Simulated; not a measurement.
All-electron atom: No67+ in [Ar] 3d10 4s2 4p5.

Calculated with a radial shooting solver on a logarithmic mesh with Libxc functionals: Dirac Kohn-Sham, PBE, spin-unpolarised, spherical densities, finite nucleus; open shells fill j = l - 1/2 first; Fermi nuclear charge, rms radius 5.9 fm (estimated from 0.836 A^(1/3) + 0.57 fm).

Energy parts (eV):
| part | energy |
|---|---|
| total | -892250.24 |
| kinetic | 1196409.42 |
| electron-nucleus | -2219732.63 |
| Hartree | 142159.11 |
| exchange-correlation | -11086.13 |

Orbitals (lengths in bohr, moments of r in powers of bohr; <r^-3> diverges for s and p1/2; r(max) is where P^2 peaks):
| orbital | occ. | eigenvalue (eV) | <r^2> | <r^-3> | r(max) | small-component weight |
|---|---|---|---|---|---|---|
| 1s1/2 | 2 | -153773.6 | 0.0001930 | - | 0.006636 | 1.63e-01 |
| 2s1/2 | 2 | -33350.71 | 0.002782 | - | 0.04112 | 3.93e-02 |
| 2p1/2 | 2 | -32477.82 | 0.001861 | - | 0.02829 | 3.96e-02 |
| 2p3/2 | 4 | -25975.86 | 0.003005 | 51940 | 0.03860 | 3.19e-02 |
| 3s1/2 | 2 | -11659.65 | 0.01763 | - | 0.1161 | 1.41e-02 |
| 3p1/2 | 2 | -11264.72 | 0.01558 | - | 0.1065 | 1.41e-02 |
| 3p3/2 | 4 | -9670.692 | 0.02108 | 14100 | 0.1261 | 1.19e-02 |
| 3d3/2 | 4 | -9075.109 | 0.01549 | 2539 | 0.09588 | 1.17e-02 |
| 3d5/2 | 6 | -8768.831 | 0.01690 | 1830 | 0.1009 | 1.12e-02 |
| 4s1/2 | 2 | -5633.809 | 0.06892 | - | 0.2454 | 6.43e-03 |
| 4p1/2 | 2 | -5455.466 | 0.06633 | - | 0.2391 | 6.35e-03 |
| 4p3/2 | 3 | -4903.220 | 0.08232 | 5140 | 0.2693 | 5.63e-03 |

The highest occupied level is 4p3/2 at -4903.2 eV. For comparison, the ionisation energy in NIST's Atomic Spectra Database is 4930 eV (theoretical). In exact Kohn-Sham theory the highest level is minus the ionisation energy, but local and semilocal functionals leave it too shallow, through self-interaction and a potential that decays too fast; potentials with the right tail come closer. The electron density at the nucleus is 1.45e+07 e/bohr^3. Summed over all electrons, <r^2> = 0.8532 bohr^2, which gives a Langevin (diamagnetic) susceptibility term of -0.676 x 10^-6 cm^3/mol.

Beside tabulated values, note that spin-unpolarised runs miss the spin-polarisation part of the exchange energy of open shells.

Run time: the calculation behind this needed 0.09 s on one thread (processor not recorded).
